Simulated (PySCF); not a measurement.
# Relatives of `CC(C)[SeH]` (C3H8Se): C–H bond dissociation enthalpy (kJ/mol), weakest such bond computed

Level of theory: M06-2X/def2-TZVP single points in PySCF, grid level 3; every species was optimised with PBE0-D3(BJ)/def2-SVP. Enthalpies at 298.15 K use unscaled GFN2-xTB harmonic frequencies. These were taken at the GFN2-xTB minima.

Starting point: `CC(C)[SeH]` (C3H8Se), 392 (`C[C](C)[SeH]` + H•).

| molecule | value | change | site or products |
| --- | --- | --- | --- |
| isopropyl methyl sulfide, `CSC(C)C` (C4H10S) | 380 | -13 | `CS[C](C)C` + H• |
| isopentane, `CCC(C)C` (C5H12) | 399 | 7 | `CC[C](C)C` + H• |

Gas phase, one low conformer a species, no spin-orbit coupling; the best conformer of a species may have been missed, which can turn small differences round.

Task: How does the value change on going from the starting point to `CC(C)[SiH3]` (C3H10Si)?

Result: It falls by 7 to 385 (`C[C](C)[SiH3]` + H•).

Differences come from unrounded values, so a last digit can differ from that of the printed terms.

Timing: 4 timed runs behind this (inputs of 12 to 17 atoms) took 6 to 9.3 min of wall time each, on one thread of various Arm Neoverse and Intel Xeon processors. The hosts were shared with other jobs.
